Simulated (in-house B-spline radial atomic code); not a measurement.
The outermost shell (largest non-relativistic mean radius) with and without relativity; Dirac values are averaged over j. Computed with a B-spline radial code for spherical atoms: non-relativistic Hartree-Fock and Dirac-Hartree-Fock, averages of the configuration (point nuclei without relativity, finite nuclei with it).

| ion | configuration | outermost shell | radius non-relativistic (bohr) | radius Dirac (bohr) | radius change (%) | level non-relativistic (eV) | level Dirac (eV) | spin-orbit splitting (eV) |
| --- | --- | --- | --- | --- | --- | --- | --- | --- |
| Cr6+ | [Ne] 3s2 3p6 | 3p | 0.8781 | 0.87598 | -0.24154 | -160.322 | -160.55 | 1.2953 |
| Ni6+ | [Ar] 3d4 | 3d | 0.75257 | 0.75452 | 0.25928 | -133.051 | -132.46 | 0.34094 |
| Zn6+ | [Ar] 3d6 | 3d | 0.6977 | 0.69956 | 0.26674 | -141.667 | -140.97 | 0.49896 |
| Br6+ | [Ar] 3d10 4s1 | 4s | 1.4691 | 1.4474 | -1.477 | -100.381 | -101.89 | - |
| Cd6+ | [Kr] 4d6 | 4d | 1.0739 | 1.0795 | 0.5191 | -109.820 | -108.77 | 0.94878 |
| Os6+ | [Xe] 4f14 5d2 | 5d | 1.4171 | 1.4306 | 0.95172 | -86.087 | -84.385 | 1.5118 |
| Hg6+ | [Xe] 4f14 5d6 | 5d | 1.2503 | 1.2605 | 0.81575 | -99.339 | -97.36 | 2.4903 |
| Po6+ | [Xe] 4f14 5d10 | 5d | 1.1221 | 1.1298 | 0.68569 | -112.741 | -110.48 | 3.79 |
| Es6+ | [Rn] 5f7 | 6p | 1.5298 | 1.4405 | -5.8336 | -99.931 | -106.47 | 19.392 |
| Fm6+ | [Rn] 5f8 | 6p | 1.5107 | 1.4185 | -6.1047 | -101.205 | -108.26 | 20.609 |
| Db6+ | [Rn] 5f13 | 6p | 1.4267 | 1.32 | -7.478 | -107.157 | -117.1 | 27.663 |

Timing: 22 timed runs behind this took 0.04 to 2.7 s of wall time each (median 0.5 s), on one thread (processor not recorded).
